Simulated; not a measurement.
`[SiH3][N]([SiH3])[ZnH]` + CH₃OH → `C[O][ZnH]` + `[SiH3]N[SiH3]` at 400 K and 1 bar (ligand exchange at a Zn–N bond).

Computed with an electronic-structure code on PBE0-D4/def2-TZVP structures; ΔE is electronic, products minus reactants. CBS: MP2 limit from def2 TZ/QZ plus the TZ coupled-cluster correction, frozen cores. This one scheme is used for every species. Scalar relativity is left out up to krypton.

```
                 species  CCSD(T)/CBS energy (Eh)  H − E (kJ/mol)  S (J/(mol·K))
`[SiH3][N]([SiH3])[ZnH]`              -2415.49005           201.4          410.7
                   CH₃OH               -115.61712           151.2          252.6
             `C[O][ZnH]`              -1893.99751           147.6          321.6
         `[SiH3]N[SiH3]`               -637.10515           203.4          366.7
```

H − E and S are ideal-gas, rigid-rotor, harmonic terms from PBE0-D4/def2-TZVP. 1 Eh = 2625.50 kJ/mol, R = 8.31446 J/(mol·K).

Q: By hand: ΔE, ΔH, ΔS and ΔG.

A: ΔE = (-1893.99751) + (-637.10515) − (-2415.49005) − (-115.61712) = 0.00451 Eh = 11.8 kJ/mol. Δ(H − E) = 147.6 + 203.4 − 201.4 − 151.2 = -1.6, so ΔH = 10.2 kJ/mol. ΔS = 321.6 + 366.7 − 410.7 − 252.6 = 25.0 J/(mol·K). ΔG = 10.2 − 400 × (25.0)/1000 = 0.2 kJ/mol.

Q: By hand: the equilibrium constant, and the temperature at which ΔG would vanish if ΔH and ΔS stayed fixed.

A: log₁₀ K = −ΔG/(RT ln 10) = 0.0. ΔG = 0 at ΔH/ΔS = 408 K.

TΔS isn't small against ΔH here. The sign of ΔG lies within the doubt. A doubt of 5 kJ/mol in ΔE shifts log₁₀ K by 0.7 here. Modes under 60 cm⁻¹, often nearly free rotors, make the harmonic entropy too high. These are equilibria of isolated gas molecules and say nothing of rates. Largest T1 diagnostic: 0.017 (customary marks: 0.02 for closed shells, 0.045 for open ones).

Wall times of runs on species here (6 to 11 atoms): PBE0-D4/def2-TZVP relaxation (4 runs), 6 to 63 s each; PBE0-D4/def2-TZVP vibrational analysis (4 runs), 29 s to 2.8 min each. They ran on 2 to 4 threads of AMD EPYC 7R13 or Arm Neoverse V2 (where recorded). Some hosts were shared, so the times are rough. The program was a development build.
